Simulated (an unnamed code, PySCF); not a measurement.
C₆H₅CuO, neutral, multiplicity 1. Atoms are numbered in the order given.

```xyz
13

Cu     0.0000     0.0000     0.3853
C      0.7131    -0.9815    -1.4504
C      1.1538     0.3749    -1.4504
C      0.0000     1.2132    -1.4504
C     -1.1538     0.3749    -1.4504
C     -0.7131    -0.9815    -1.4504
H      1.3539    -1.8634    -1.4691
H      2.1906     0.7118    -1.4691
H      0.0000     2.3034    -1.4691
H     -2.1906     0.7118    -1.4691
H     -1.3539    -1.8634    -1.4691
O      0.0000     0.0000     3.3210
C      0.0000     0.0000     2.1862
```

The structure is a stationary point at ωB97X-D3(BJ)/def2-SVP. The spin state was assumed, not searched. The isomer is the one that the SMILES or the coordinates give; other isomers of the formula were not compared.

Vertical ionisation energy (IE) and electron affinity (EA) in eV. Rows of orbital energies are one-electron estimates. Where ΔSCF, EOM or ADC give a negative EA the extra electron is unbound and the value depends on the basis.

| level | IE | EA |
|---|---|---|
| −ε(HOMO), −ε(LUMO), B3LYP/def2-TZVP (PySCF) | 6.08 | 1.53 |
| ΔSCF, CAM-B3LYP/def2-SVPD (unnamed code), final states of multiplicity 2 and 2 | 8.08 | -0.36 |

Q: What vertical singlet–triplet gap does ΔSCF give with CAM-B3LYP/def2-SVPD (unnamed code)? (An estimate is asked for; the answer gives what the named calculation found.)

A: 3.64 eV (triplet above singlet where positive).
